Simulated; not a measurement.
Values are calculated unless marked as measured or tabulated.
Problem. The mean radii <r> (bohr) of the occupied orbitals of an atom or ion are listed with their occupations. Code: a radial shooting solver on a logarithmic mesh with Libxc functionals. Model: Dirac Kohn-Sham, PBE, spin-unpolarised, spherical densities, point nucleus.

orbital  occ.      <r>
1s1/2       2  0.01191
2s1/2       1  0.04753

Name the element and its charge. Open shells, if any, are shared by 2j + 1.

Solution. Z = 100, fermium, charge +97: Fm97+ in [He] 2s1. The 1s radius gives Z: for a bare nucleus <r> = (2 gamma + 1)/(2Z) with gamma = sqrt(1 - (Z/c)^2), 0.01184 bohr for Z = 100, and screening makes it slightly larger (0.01191 here). The occupations add up to 3, and the charge is Z minus that.

Timing: the calculation behind this took 0.03 s on one thread (processor not recorded).
